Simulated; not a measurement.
Born–Oppenheimer molecular dynamics of FGe2H7S (11 atoms, charge 0, multiplicity 1). It starts at the highest image of a converged band. Of that band: Neighbouring images differ by up to 2.1 eV, so the band resolves the path poorly. A vibrational analysis at the climbing image gives one clearly imaginary mode, 1215i cm⁻¹: a first-order saddle point.

All numbers below come from an electronic-structure code, RKS BHLYP/def2-SVP.

```yaml
ensemble: NVE (velocity Verlet)
time_step: 0.5 fs
steps_asked: 200
starting_velocities_drawn_for: 300 K
seed: 2337
```

Frames 2.5 fs apart, positions in Å, forces in eV/Å.

Velocities at 55 fs (Å/ps):

```
Ge 7.92 0.33 7.93
Ge -1.95 0.01 -4.34
H -19.45 0.30 7.96
H 10.46 3.02 -36.42
H -3.18 -1.96 -38.48
F 8.27 1.17 -14.37
H -12.68 -4.31 19.83
H -12.58 2.40 24.30
S -17.66 -1.90 4.12
H -28.68 -1.35 -12.69
H 42.22 15.90 -83.14
```

```xyz
11
Properties=species:S:1:pos:R:3:forces:R:3 time_fs=55 energy_less_start_eV=-1.800 T=1846
Ge -0.139 0.107 0.214 2.01 0.98 -0.22
Ge -0.107 0.003 2.558 -1.66 -0.70 1.19
H -1.596 -0.247 3.009 0.68 0.09 -0.01
H 0.668 -1.184 3.104 0.32 -0.08 -0.09
H 0.294 1.269 3.253 0.40 0.53 0.06
F 1.664 0.270 0.071 -1.30 -0.06 -0.33
H -0.753 1.425 -0.338 0.23 -0.59 -0.08
H -0.454 -1.192 -0.490 -0.25 -0.09 -0.29
S -3.361 -0.084 0.656 -2.58 -0.80 0.15
H -3.523 -1.315 0.081 0.09 0.66 0.28
H -4.710 -0.079 1.153 2.06 0.06 -0.67
11
Properties=species:S:1:pos:R:3:forces:R:3 time_fs=57.5 energy_less_start_eV=-1.656 T=1724
Ge -0.118 0.109 0.234 1.83 0.79 -0.62
Ge -0.112 0.003 2.547 -1.92 -0.90 1.27
H -1.618 -0.243 3.027 1.05 0.10 -0.15
H 0.704 -1.180 3.013 0.32 -0.15 0.14
H 0.300 1.285 3.163 0.50 0.78 0.35
F 1.682 0.272 0.034 -1.50 -0.09 -0.21
H -0.777 1.398 -0.292 0.24 -0.34 -0.23
H -0.493 -1.190 -0.440 -0.14 -0.13 -0.37
S -3.406 -0.089 0.666 3.86 -1.10 -1.61
H -3.590 -1.297 0.058 0.27 0.55 0.23
H -4.592 -0.036 0.943 -4.52 0.47 1.20
11
Properties=species:S:1:pos:R:3:forces:R:3 time_fs=60 energy_less_start_eV=-1.862 T=1896
Ge -0.096 0.111 0.253 1.65 0.08 -1.18
Ge -0.119 0.002 2.538 -0.86 -0.33 1.71
H -1.582 -0.234 3.037 0.62 0.01 -0.03
H 0.759 -1.184 2.929 0.10 0.10 0.23
H 0.334 1.342 3.091 0.25 0.06 0.18
F 1.696 0.275 -0.003 -1.60 -0.12 -0.09
H -0.788 1.352 -0.260 0.09 0.18 -0.45
H -0.539 -1.194 -0.410 0.07 0.11 -0.25
S -3.445 -0.097 0.674 2.03 -0.31 -0.28
H -3.642 -1.251 0.047 0.23 -0.38 -0.22
H -4.696 0.036 0.786 -2.59 0.62 0.38
11
Properties=species:S:1:pos:R:3:forces:R:3 time_fs=62.5 energy_less_start_eV=-1.647 T=1715
Ge -0.073 0.113 0.271 1.31 -0.40 -1.88
Ge -0.127 0.001 2.530 0.96 0.37 1.92
H -1.512 -0.224 3.047 -0.47 -0.17 0.34
H 0.819 -1.182 2.859 -0.18 0.38 0.28
H 0.382 1.403 3.031 -0.08 -0.75 0.00
F 1.705 0.277 -0.040 -1.60 -0.15 0.03
H -0.793 1.316 -0.254 0.02 0.48 -0.53
H -0.581 -1.192 -0.395 0.29 0.31 -0.10
S -3.481 -0.105 0.680 -3.19 0.95 0.24
H -3.681 -1.224 0.024 0.09 -0.77 -0.43
H -4.948 0.139 0.659 2.85 -0.24 0.13
11
Properties=species:S:1:pos:R:3:forces:R:3 time_fs=65 energy_less_start_eV=-1.279 T=1401
Ge -0.048 0.114 0.288 0.68 -0.17 -2.70
Ge -0.134 0.000 2.524 2.05 0.69 1.97
H -1.468 -0.225 3.076 -1.11 -0.28 0.58
H 0.869 -1.159 2.806 -0.33 0.41 0.35
H 0.427 1.421 2.971 -0.26 -0.96 0.05
F 1.708 0.279 -0.077 -1.46 -0.17 0.16
H -0.795 1.306 -0.279 0.21 0.27 -0.33
H -0.606 -1.173 -0.386 0.41 0.28 -0.05
S -3.522 -0.112 0.687 -3.97 0.56 -0.47
H -3.713 -1.238 -0.021 0.15 0.03 0.05
H -5.052 0.229 0.542 3.64 -0.66 0.39
11
Properties=species:S:1:pos:R:3:forces:R:3 time_fs=67.5 energy_less_start_eV=-1.651 T=1718
Ge -0.023 0.116 0.302 -0.01 0.41 -3.47
Ge -0.140 -0.001 2.519 1.26 0.42 2.38
H -1.483 -0.240 3.138 -0.33 -0.13 0.19
H 0.900 -1.112 2.774 -0.24 0.13 0.44
H 0.457 1.385 2.915 -0.21 -0.49 0.29
F 1.708 0.280 -0.114 -1.17 -0.18 0.28
H -0.784 1.310 -0.322 0.46 -0.10 0.02
H -0.608 -1.138 -0.381 0.38 0.00 -0.12
S -3.570 -0.117 0.694 -2.63 -0.17 -0.92
H -3.737 -1.250 -0.063 0.19 0.66 0.47
H -4.946 0.283 0.448 2.30 -0.54 0.44
11
Properties=species:S:1:pos:R:3:forces:R:3 time_fs=70 energy_less_start_eV=-1.542 T=1624
Ge 0.002 0.118 0.313 -0.52 0.78 -3.97
Ge -0.144 -0.001 2.517 -0.10 -0.24 2.83
H -1.517 -0.264 3.209 0.66 0.08 -0.37
H 0.919 -1.059 2.768 -0.02 -0.28 0.50
H 0.476 1.323 2.877 0.05 0.45 0.61
F 1.703 0.281 -0.150 -0.73 -0.17 0.37
H -0.747 1.311 -0.364 0.50 -0.23 0.26
H -0.587 -1.103 -0.383 0.26 -0.34 -0.22
S -3.622 -0.123 0.698 3.39 -1.95 0.77
H -3.750 -1.228 -0.081 0.09 0.38 0.29
H -4.727 0.313 0.372 -3.58 1.52 -1.07
11
Properties=species:S:1:pos:R:3:forces:R:3 time_fs=72.5 energy_less_start_eV=-1.535 T=1617
Ge 0.027 0.120 0.322 -0.83 0.62 -4.19
Ge -0.149 -0.001 2.516 -0.50 -0.60 3.08
H -1.516 -0.283 3.261 0.90 0.18 -0.62
H 0.935 -1.022 2.792 0.05 -0.48 0.46
H 0.497 1.285 2.875 0.16 0.95 0.73
F 1.696 0.281 -0.185 -0.17 -0.16 0.42
H -0.681 1.299 -0.393 0.27 -0.03 0.29
H -0.551 -1.087 -0.397 0.17 -0.44 -0.18
S -3.670 -0.133 0.704 2.56 -0.98 1.64
H -3.759 -1.186 -0.083 -0.08 -0.48 -0.40
H -4.685 0.426 0.236 -2.53 1.42 -1.25
11
Properties=species:S:1:pos:R:3:forces:R:3 time_fs=75 energy_less_start_eV=-1.499 T=1588
Ge 0.051 0.123 0.326 -1.05 0.00 -4.19
Ge -0.154 -0.002 2.518 0.60 -0.15 3.22
H -1.465 -0.293 3.277 0.31 0.10 -0.41
H 0.953 -1.011 2.842 -0.17 -0.30 0.29
H 0.525 1.298 2.915 -0.20 0.38 0.48
F 1.689 0.280 -0.218 0.47 -0.13 0.41
H -0.600 1.286 -0.404 -0.12 0.36 0.15
H -0.504 -1.096 -0.422 0.16 -0.24 0.04
S -3.712 -0.143 0.713 -1.90 1.98 -0.58
H -3.771 -1.169 -0.106 -0.12 -0.56 -0.56
H -4.785 0.612 0.038 2.02 -1.45 1.15
11
Properties=species:S:1:pos:R:3:forces:R:3 time_fs=77.5 energy_less_start_eV=-1.139 T=1281
Ge 0.074 0.126 0.328 -1.30 -0.52 -4.06
Ge -0.158 -0.003 2.523 2.33 0.53 3.07
H -1.398 -0.297 3.271 -0.83 -0.11 0.15
H 0.960 -1.018 2.910 -0.43 0.00 0.05
H 0.540 1.333 2.982 -0.60 -0.40 0.08
F 1.683 0.279 -0.250 1.11 -0.10 0.35
H -0.525 1.294 -0.406 -0.42 0.55 0.07
H -0.448 -1.119 -0.443 0.13 0.07 0.28
S -3.758 -0.151 0.721 -2.41 1.77 -2.03
H -3.791 -1.180 -0.159 -0.05 0.32 0.17
H -4.784 0.722 -0.099 2.48 -2.11 1.87
11
Properties=species:S:1:pos:R:3:forces:R:3 time_fs=80 energy_less_start_eV=-1.429 T=1529
Ge 0.096 0.129 0.326 -1.64 -0.44 -3.88
Ge -0.160 -0.003 2.531 2.90 0.78 3.03
H -1.377 -0.307 3.272 -1.31 -0.20 0.32
H 0.942 -1.026 2.981 -0.48 0.12 -0.13
H 0.522 1.348 3.055 -0.70 -0.68 -0.18
F 1.680 0.278 -0.281 1.64 -0.05 0.26
H -0.474 1.333 -0.404 -0.45 0.27 0.21
H -0.385 -1.139 -0.449 0.00 0.22 0.36
S -3.808 -0.155 0.725 -1.52 0.83 -2.17
H -3.813 -1.175 -0.203 0.01 0.71 0.64
H -4.640 0.710 -0.128 1.56 -1.55 1.53
11
Properties=species:S:1:pos:R:3:forces:R:3 time_fs=82.5 energy_less_start_eV=-1.610 T=1681
Ge 0.117 0.131 0.320 -1.89 0.06 -3.50
Ge -0.161 -0.003 2.541 1.64 0.40 3.34
H -1.428 -0.327 3.288 -0.46 0.01 -0.28
H 0.896 -1.027 3.044 -0.27 0.00 -0.16
H 0.463 1.324 3.119 -0.50 -0.38 -0.18
F 1.683 0.277 -0.311 1.96 0.03 0.17
H -0.450 1.386 -0.388 -0.33 -0.22 0.40
H -0.322 -1.146 -0.434 -0.22 0.12 0.23
S -3.860 -0.159 0.725 1.35 -2.26 1.57
H -3.835 -1.132 -0.212 0.08 0.10 0.34
H -4.413 0.622 -0.081 -1.37 2.15 -1.92
```

Of the whole run (100 fs, mean temperature of the second half 1679 K): The conserved energy stayed within 0.58 meV per atom of its start (net change -0.19 meV per atom), so the integration is sound. The kinetic energy rose, since the run started high on the potential surface and went downhill. It ends in pieces (FGe2H5 + H2S), so much of that is their flight and rotation, not heat. A run of 0.1 ps of so small a system gives no equilibrium averages. The orbitals stay closed-shell, which can raise the energy where a bond breaks towards radicals; this wasn't checked here.

The run took 12 min on 4 threads of Intel(R) Xeon(R) Platinum 8259CL CPU @ 2.50GHz (Skylake/Cascade Lake) (shared host), peak memory 0.41 GiB.
